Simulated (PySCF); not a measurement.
C2H7Si, charge +1, triplet, geometry from GFN2-xTB of the parent state (a state made from the parent by changing its charge; the spin is typed, not shown lowest); B3LYP/pcseg-1 in PySCF.

The PySCF input:
```python
from pyscf import gto, scf, dft

mol = gto.Mole()
mol.atom = '''
    C    -1.626243    0.421561    0.240934
    Si   -0.015175   -0.467704   -0.113144
    C     1.649612    0.389614   -0.044192
    H    -1.755317    1.289424   -0.408521
    H    -2.494382   -0.226388    0.097462
    H    -1.661312    0.789338    1.268060
    H    -0.050438   -1.881064   -0.456824
    H     2.130270    0.408744   -1.024344
    H     2.338490   -0.123007    0.630506
    H     1.564934    1.423764    0.297223
'''
mol.basis = 'pcseg-1'
mol.charge = 1
mol.spin = 2
mol.verbose = 4
mol.build()

mf = dft.ROKS(mol)
mf.xc = 'b3lyp'
mf.kernel()
```

Write the output that PySCF gives for this input, abridged.


```
PySCF version 2.14.0

[INPUT] verbose = 4
[INPUT] num. atoms = 10
[INPUT] num. electrons = 32
[INPUT] charge = 1
[INPUT] spin (= nelec alpha-beta = 2S) = 2
[INPUT] symmetry False subgroup None
[INPUT] Mole.unit = angstrom
[INPUT] Symbol           X                Y                Z      unit          X                Y                Z       unit  Magmom
[...]
nuclear repulsion = 104.788568109469
number of shells = 23
number of NR pGTOs = 143
number of NR cGTOs = 81
basis = pcseg-1
ecp = {}

******** <class 'pyscf.dft.roks.ROKS'> ********
method = ROKS
initial guess = minao
damping factor = 0
level_shift factor = 0
DIIS = <class 'pyscf.scf.diis.CDIIS'>
diis_start_cycle = 1
diis_space = 8
diis_damp = 0
SCF conv_tol = 1e-09
SCF conv_tol_grad = None
SCF max_cycles = 50
direct_scf = True
direct_scf_tol = 1e-13
num. doubly occ = 15  num. singly occ = 2
XC library pyscf.dft.libxc version 7.1.2
    S. Lehtola, C. Steigemann, M. J. T. Oliveira, and M. A. L. Marques,  SoftwareX 7, 1–5 (2018)
XC functionals = b3lyp
    P. J. Stephens, F. J. Devlin, C. F. Chabalowski, and M. J. Frisch,  J. Phys. Chem. 98, 11623 (1994)
radial grids:
    Treutler-Ahlrichs [JCP 102, 346 (1995); DOI:10.1063/1.469408] (M4) radial grids

becke partition: Becke, JCP 88, 2547 (1988); DOI:10.1063/1.454033
pruning grids: <function nwchem_prune>
grids dens level: 3
symmetrized grids: False
atomic radii adjust function: <function treutler_atomic_radii_adjust>
small_rho_cutoff = 0
Set gradient conv threshold to 3.16228e-05
tot grids = 116072
init E= -369.799204907011
[...]
cycle= 1 E= -369.393695605748  delta_E= 0.406  |g|= 0.325  |ddm|=  2.1
[...]
cycle= 2 E= -369.309021847373  delta_E= 0.0847  |g|= 0.572  |ddm|= 1.15
[...]
cycle= 3 E= -369.435065373834  delta_E= -0.126  |g|= 0.155  |ddm|= 0.452
[...]
cycle= 4 E= -369.402146471844  delta_E= 0.0329  |g|= 0.228  |ddm|= 0.88
[...]
cycle= 5 E= -369.442482704161  delta_E= -0.0403  |g|= 0.107  |ddm|= 0.869
[...]
cycle= 6 E= -369.443512335086  delta_E= -0.00103  |g|= 0.0934  |ddm|= 0.158
[...]
cycle= 7 E= -369.445451064087  delta_E= -0.00194  |g|= 0.0644  |ddm|= 0.183
[...]
cycle= 8 E= -369.447379784311  delta_E= -0.00193  |g|= 0.0176  |ddm|= 0.109
[...]
cycle= 9 E= -369.447494808131  delta_E= -0.000115  |g|= 0.00833  |ddm|= 0.0179
[...]
cycle= 10 E= -369.44749638276  delta_E= -1.57e-06  |g|= 0.00833  |ddm|= 0.00958
[...]
cycle= 11 E= -369.447507311025  delta_E= -1.09e-05  |g|= 0.0066  |ddm|= 0.00334
[...]
cycle= 12 E= -369.447525728687  delta_E= -1.84e-05  |g|= 0.000334  |ddm|= 0.00767
[...]
cycle= 13 E= -369.4475257133  delta_E= 1.54e-08  |g|= 0.000396  |ddm|= 0.000817
[...]
cycle= 14 E= -369.447525768955  delta_E= -5.57e-08  |g|= 0.000152  |ddm|= 0.000365
[...]
cycle= 15 E= -369.447525778517  delta_E= -9.56e-09  |g|= 3.32e-05  |ddm|= 0.000206
[...]
cycle= 16 E= -369.447525778976  delta_E= -4.59e-10  |g|= 5.19e-06  |ddm|= 4.06e-05
[...]
Extra cycle  E= -369.447525777438  delta_E= 1.54e-09  |g|= 5.92e-05  |ddm|= 0.000139
converged SCF energy = -369.447525777438
```
